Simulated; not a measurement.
One reagent, a row of partners

Four-centre ligand exchange: C₂H₈Si (CC[SiH3]) meets different reagents, and the same bond of it breaks. Each row is one chosen step, not always the lowest open to these reactants.

Gas-phase electronic energies, without zero-point energy, by CCSD(T) at an estimated basis limit (MP2 extrapolated from triple and quadruple zeta, plus CCSD(T) − MP2 in triple zeta); the program, def2-TZVPP and QZVPP, frozen cores, on PBE0-D4/def2-TZVP structures. Extrapolation: Hartree–Fock as exp(−7.88 √X), correlation as X^−2.97. All energies, in kJ/mol, count from the separated reactants, without counterpoise correction; the start and end structures are the complexes reached by relaxing down from the saddle, and deeper ones may exist. Brackets give SMILES, or, where every atom is bracketed, only which atoms are joined. Steps whose reference was doubtful or whose search ended elsewhere are left out.

| reactants | products | broken | formed | start structure | saddle | end structure |
| --- | --- | --- | --- | --- | --- | --- |
| C₂H₈Si (CC[SiH3]) + HCl | SiH₃Cl ([SiH3][Cl]) + C₂H₆ (CC) | Cl–H, C–Si | Cl–Si, C–H | -8.2 | 162.7 | -109.1 |
| C₂H₈Si (CC[SiH3]) + H₂O | SiH₄O ([OH][SiH3]) + C₂H₆ (CC) | C–Si, H–O | C–H, O–Si | -8.5 | 201.8 | -99.6 |
| C₂H₈Si (CC[SiH3]) + H₂S | SiH₄S ([SiH3][SH]) + C₂H₆ (CC) | C–Si, H–S | C–H, S–Si | -7.7 | ? | -70.9 |

**Question.** What is the height of the saddle for C₂H₈Si (CC[SiH3]) + H₂S? (An estimate is asked for; the value comes from the calculation.)

**Answer.** By the calculation: 222.0 kJ/mol relative to the separated reactants, the highest of the series; above its start structure the barrier is 222.0 − (-7.7) ≈ 229.8 kJ/mol.

T1 diagnostic: at most 0.012.

For scale, one of the runs: CCSD(T)/def2-TZVPP, 286 basis functions, launched by `dft run in.yaml --threads 8 --pin off --events-out ev --progress --plain --max-ram 19148MiB`. Hardware: 8 CPU threads of an Intel Xeon 6975P-C, shared host. Wall time 25 s; peak host memory 8.9 GiB.
